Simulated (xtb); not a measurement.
Intended: I4Ti, singlet, at a GFN2-xTB geometry (such geometries of metal compounds can be far from the true shape), xtb with GFN2-xTB.

xtb was given this input:
```
$ xtb mol.xyz --gfn 2 --chrg 0 --uhf 0 --json

# file mol.xyz
6

Ti   -0.00000000    0.00000000   -0.00000000
I     2.09524070   -0.59546698   -1.49603154
I     0.78783176    0.44202976    2.48327520
I    -1.17364265    2.16819622   -0.95090116
I    -1.17364265    2.16819622   -0.95090116
I    -1.70942982   -2.01475900   -0.03634250
```

What the program printed (banner, timings and long lists left out):

```
   ID    Z sym.   atoms
    1   22 Ti     1
    2   53 I      2-6

           -------------------------------------------------
          |                Calculation Setup                |
           -------------------------------------------------

########################################################################
[ERROR] Program stopped due to fatal error
-3- Some atoms in the start geometry are *very* close
-2- XTB REFUSES TO CONTINUE WITH THIS CALCULATION!
-1- Found *very* short distance of  0.000E+00 for I4-I5
########################################################################
```

Question: Diagnose this run.

Answer: The line of atom 4 was pasted twice. The program stops before any SCF cycle: `-1- Found *very* short distance of  0.000E+00 for I4-I5`. Mend: delete the second copy.
```diff
 # file mol.xyz
-6
+5
-I    -1.17364265    2.16819622   -0.95090116
```
The mended run converges to -17.09594 Eh.
